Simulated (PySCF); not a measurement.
Screening by computed properties: pick the candidate that meets the target.

Species are written as SMILES; each is one conformer at its optimised geometry, gas phase, non-relativistic unless stated; the electronic structure was computed with PySCF and density fitting.

Dipoles, sizes and rotational constants follow the conformer. The torsions of the flexible species, by atom-mapped SMILES:
- `[CH3:1][CH2:2][C@H:3]([OH:4])[C:5]([CH3:6])([Cl:7])[Cl:8]`: C1–C2–C3–O4 -59°, C2–C3–C5–C6 -178°, H–O4–C3–C2 -63°

(1) Wanted: smallest rotational constant between 0.6 GHz and 1.8 GHz (PBE0-D3(BJ)/def2-SVP) and electronic spatial extent ⟨r²⟩ about the centre of nuclear charge below 1200 bohr² (PBE0/def2-SVPD), at PBE0-D3(BJ)/def2-SVP geometries. Which candidate meets both?
A. `C1C[SiH2]N[SiH2]1`
B. `Brc1cn2ccnc2c(Br)n1`
C. `CC1(C=CC=C1C)C`
D. `CC[C@H](O)C(C)(Cl)Cl`

Results:

(1) C. Computed values:
| species | smallest rotational constant | electronic spatial extent ⟨r²⟩ about the centre of nuclear charge |
| --- | --- | --- |
| Brc1cn2ccnc2c(Br)n1 | 0.251 GHz | 3585 bohr² |
| CC[C@H](O)C(C)(Cl)Cl | 0.923 GHz | 1450 bohr² |
| CC1(C=CC=C1C)C | 1.634 GHz | 916 bohr² |
| C1C[SiH2]N[SiH2]1 | 1.978 GHz | 684 bohr² |

Wall time of the runs with 14 to 20 atoms in the input: TDDFT PBE0/def2-SVPD (4 runs), 97 s to 2.4 min each; PBE0-D3(BJ)/def2-SVP geometry optimisation (4 runs), 32 s to 5.4 min each. They ran on one thread of Arm Neoverse V1 (where recorded). Each time covers all that its run computed. Some hosts were shared, so the times are rough.
